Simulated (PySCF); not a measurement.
# Broadened absorption spectrum of C3H8OSSi2

Compound: C₃H₈OSSi₂.
SMILES: `S=C1C[SiH2]C[SiH2]O1`

Method: TDDFT B3LYP/def2-SVPD, vertical, gas phase, core orbitals frozen in the response (PySCF 2.14.0, density-fitted response routines). One conformer (not necessarily the lowest) at the GFN2-xTB geometry, without solvent, vibrations or thermal averaging.

Computed states:

| state | E (eV) | f |
| --- | --- | --- |
| S1 | 3.02 | 0.0008 |
| S2 | 4.82 | 0.012 |
| S3 | 5.16 | 0.107 |
| S4 | 5.28 | 0.144 |
| S5 | 5.63 | 0.045 |
| S6 | 5.83 | 0.0033 |
| S7 | 5.87 | 0.0069 |
| S8 | 6.13 | 0.087 |

Each state is given a Gaussian of 0.4 eV full width at half maximum, with ε(max) = 2.175×10⁸ f / Δν̃ (Δν̃ the width in cm⁻¹). The cross-section is σ = 3.8235×10⁻²¹ ε cm², given in Mb (10⁻¹⁸ cm²). The width is an assumption, not a result. The curve ends short of the highest state used, and states not computed would add to its high-energy end.

Question: What does the envelope look like, and where are its maxima?

Answer: 
(λ (nm), σ (Mb)): (224.3, 26.13), (232.6, 54.89), (240.8, 55.32), (249.0, 25.33), (257.2, 7.85), (265.4, 2.64), (273.6, 0.77), (281.9, 0.15), (290.1, 0.02), (298.3, 0.00), (306.5, 0.00), (314.7, 0.00), (322.9, 0.00), (331.2, 0.00), (339.4, 0.00), (347.6, 0.00), (355.8, 0.00), (364.0, 0.02), (372.2, 0.04), (380.5, 0.07), (388.7, 0.12), (396.9, 0.16), (405.1, 0.19), (413.3, 0.19), (421.5, 0.18), (429.7, 0.14), (438.0, 0.10), (446.2, 0.07), (454.4, 0.04), (462.6, 0.03), (470.8, 0.01), (479.0, 0.01), (487.3, 0.00), (495.5, 0.00), (503.7, 0.00), (511.9, 0.00)

Maxima: 410 nm (3.02 eV), ε about 51, made up of S1 (100%); 237 nm (5.24 eV), ε about 16000, made up of S3 (40%) and S4 (58%) (ε in L mol⁻¹ cm⁻¹; maxima over ε = 5, shares over 10%).

Question: Coming from long wavelengths, where does ε first pass 100 L mol⁻¹ cm⁻¹?

Answer: At about 277 nm (4.47 eV), 1.45 eV above S1.

Question: What would ε be at 5.24 eV, the highest of these maxima, with half the width (0.2 eV)?

Answer: About 26000 L mol⁻¹ cm⁻¹ against 16100, a factor of about 1.6; a lone state at its own centre would give exactly 2.

Question: On this curve, what absorbance would a 10⁻⁵ mol/L sample give at 254 nm over a 1 cm path?

Answer: 254 nm is 4.881 eV, where ε is about 3300 L mol⁻¹ cm⁻¹, so A = ε c l ≈ 0.033 (Beer–Lambert, with the gas-phase spectrum and the assumed width).

Timing: the TDDFT B3LYP/def2-SVPD run behind this (15 atoms in its input) needed 86 s on one thread of Arm Neoverse N1, with a peak memory of 0.88 GiB. The host was shared with other jobs.
